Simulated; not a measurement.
The numbers below are computed, except where a source is named.
Valence configurations of Am III (all share [Rn]). Level of theory: scalar-relativistic Kohn-Sham, PBEsol, spin-polarised, spherical densities, finite nucleus; open shells are filled with parallel spins first (spin-orbit coupling, left out, can overturn this in heavy ions); Fermi nuclear charge, rms radius 5.9048 fm (a radial shooting solver on a logarithmic mesh with Libxc functionals). Energies are relative to 5f7; eigenvalues in eV for spin up.

| valence | E (eV) | moment (Bohr magnetons) | e(5f) | e(6d) | e(7p) | e(7s) |
|---|---|---|---|---|---|---|
| 5f7 | 0.000 | 7 | -17.339 | - | - | - |
| 5f5 7p2 | 23.964 | 7 | -30.984 | - | -14.076 | - |
| 5f5 7s2 | 12.796 | 5 | -28.318 | - | - | -18.303 |
| 5f5 6d1 7p1 | 17.635 | 7 | -27.908 | -18.750 | -12.720 | - |
| 5f6 7s1 | 4.016 | 7 | -22.617 | - | - | -17.008 |
| 5f6 7p1 | 9.614 | 7 | -24.015 | - | -12.232 | - |
| 5f6.5 7s0.5 | 1.606 | 7 | -19.925 | - | - | -15.981 |
| 5f5 7s1 7p1 | 17.771 | 7 | -29.650 | - | -13.401 | -19.624 |
| 5f3 6d2 7p2 | 49.731 | 7 | -39.250 | -23.791 | -14.843 | - |
| 5f4 6d1 7s2 | 23.910 | 5 | -32.437 | -20.086 | - | -19.178 |

NIST lists [Rn] 5f7 as the ground configuration; this level of theory agrees among the configurations tried. The energies are those of spherical high-spin densities, not of single terms.

Timing: 10 timed runs behind this took 0.46 to 0.6 s of wall time each (median 0.51 s), on one thread (processor not recorded).
